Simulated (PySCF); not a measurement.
Precursor series Ti CH3-H. Isolated molecules, 0 K electronic values unless said otherwise.

The LUMO from two functionals at the same geometries (PBE-D3(BJ)/def2-SVP), both in PySCF: PBE-D3(BJ)/def2-TZVP and B3LYP-D3(BJ)/def2-TZVP. B3LYP has the VWN-RPA correlation part, as in Gaussian. 

```json
[
 {"species": "0 of 4 CH3 replaced by H ([Ti(CH3)4])", "PBE-D3(BJ)/def2-TZVP (eV)": "-2.65"},
 {"species": "1 of 4 CH3 replaced by H ([Ti(CH3)3(H)])", "PBE-D3(BJ)/def2-TZVP (eV)": "-2.89"},
 {"species": "3 of 4 CH3 replaced by H", "PBE-D3(BJ)/def2-TZVP (eV)": "-3.72"},
 {"species": "4 of 4 CH3 replaced by H ([Ti(H)4])", "PBE-D3(BJ)/def2-TZVP (eV)": "-4.32"}
]
```

Problem. What does B3LYP-D3(BJ)/def2-TZVP give for each?

Solution. 
- 0 of 4 CH3 replaced by H ([Ti(CH3)4]): -1.65
- 1 of 4 CH3 replaced by H ([Ti(CH3)3(H)]): -1.86
- 3 of 4 CH3 replaced by H: -2.68
- 4 of 4 CH3 replaced by H ([Ti(H)4]): -3.24
Over these rows, drawn at random from the members with no instability flagged (it was tested for open shells, ions and some series alone), PBE minus B3LYP-D3(BJ): mean -1.04 eV, from -1.08 eV to -1.00 eV.
